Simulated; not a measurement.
Family: mixed sandwiches, spin qubits among them. Isolated molecules, 0 K electronic values unless said otherwise. Each species was relaxed from one start; no search for lower structures was made at this level. Multiplicities of some members were assumed. In the def2 sets, heavy atoms carry core potentials.

A: [CpFe(C6H6)]+
B: CpCo(C4H4)
C: CpTi(C7H7) (troticene)
D: CpSc(cot)
E: CpY(cot)
F: CpCr(C7H7)

Task: Order them by HOMO (lowest first) at the level PBE0-D3(BJ)/def2-TZVP // r2SCAN-D4/def2-SVP.

Result: A (-11.47 eV), B (-6.24 eV), D (-5.80 eV), E (-5.72 eV), C (-5.29 eV), F (-4.95 eV)
